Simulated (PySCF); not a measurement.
Intended: C₂H₅BBrFO (SMILES CCOB(F)Br), singlet, geometry from GFN2-xTB, CASSCF(8,7)/STO-3G (PySCF).

Here is a job for PySCF.
```python
from pyscf import gto, scf, mcscf
import numpy

mol = gto.Mole()
mol.atom = '''
    B    -0.05680950   -0.69704600    0.61954673
    F     0.41402336   -1.60690306    1.45495476
    Br    1.01097497    0.83953746    0.33789736
    O    -1.22421993   -0.91588072    0.06013825
    C    -1.89994439   -0.09613990   -0.88395362
    C    -1.47530487   -0.43957739   -2.30434982
    H    -2.96504593   -0.29410139   -0.73811671
    H    -1.69508243    0.96057327   -0.67364313
    H    -1.64053068   -1.49605602   -2.50050510
    H    -2.05912839    0.14818846   -3.00636919
    H    -0.42124435   -0.21370841   -2.45138550
'''
mol.basis = 'sto-3g'
mol.verbose = 3
mol.build()

mf = scf.RHF(mol)
mf.kernel()
mc = mcscf.CASSCF(mf, 7, 8)
mc.fix_spin_(ss=0.0)
mc.max_cycle_macro = 1
mc.kernel()
occ = numpy.linalg.eigvalsh(mc.fcisolver.make_rdm1(mc.ci, mc.ncas, mc.nelecas))[::-1]
ss = mc.fcisolver.spin_square(mc.ci, mc.ncas, mc.nelecas)[0]
print('natural occupations', occ.round(4), ' <S^2>', round(ss, 4))
```

The log (banner, timings and long lists left out):

```
converged SCF energy = -2818.81709647778
CASSCF energy = -2818.83650741251
CASCI E = -2818.83650741251  E(CI) = -12.1854456615015  S^2 = 0.0000000
natural occupations [1.9980e+00 1.9951e+00 1.9868e+00 1.9866e+00 1.7300e-02 1.4300e-02
 1.9000e-03]  <S^2> 0.0
```

Question: Diagnose this run.

Answer: max_cycle_macro is too small. The CASSCF stops unconverged after one macro iteration, at -2818.83651 Eh. The log gives no warning at this print level (the `converged SCF energy` line is for the RHF step only), so check `mc.converged`. Mend: leave the default.
```diff
 mc.fix_spin_(ss=0.0)
-mc.max_cycle_macro = 1
 mc.kernel()
```
The mended run converges to -2818.86633 Eh.
